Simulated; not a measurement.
Results of a calculation; reference values are marked as such.
Species: neutral cerium. Configuration: [Xe] 4f1 5d1 6s1 6p1 (not the ground configuration). Code: a radial shooting solver on a logarithmic mesh with Libxc functionals. Model: Dirac Kohn-Sham, XLYP, spin-unpolarised, spherical densities, point nucleus; open shells are shared between the two j in proportion to 2j + 1.

Normalised radial functions P(r) = r R(r) (large component), r in bohr:

r           6p1/2
0.0031     0.0023
0.00427    0.0035
0.00588    0.0056
0.008033   0.0088
0.01106    0.0138
0.01523    0.0212
0.02098    0.0314
0.02889    0.0436
0.03947    0.0542
0.05436    0.0567
0.07485    0.0404
0.1031    -0.0010
0.1408    -0.0544
0.1939    -0.0835
0.2671    -0.0412
0.3678     0.0616
0.5065     0.1245
0.692      0.0510
0.9529    -0.1181
1.312     -0.2092
1.807     -0.1006
2.469      0.1468
3.4        0.3839
4.682      0.4712
6.448      0.3830
8.88       0.2128
12.13      0.0812
16.71      0.0169

6p1/2: eigenvalue -1.846 eV, 4 radial nodes at r = 0.102, 0.307, 0.767, 2.07 bohr, <r> = 5.60 bohr, 90 % of the charge inside 8.42 bohr.

Cost: the run behind this took 0.38 s of wall time on one thread (processor not recorded).
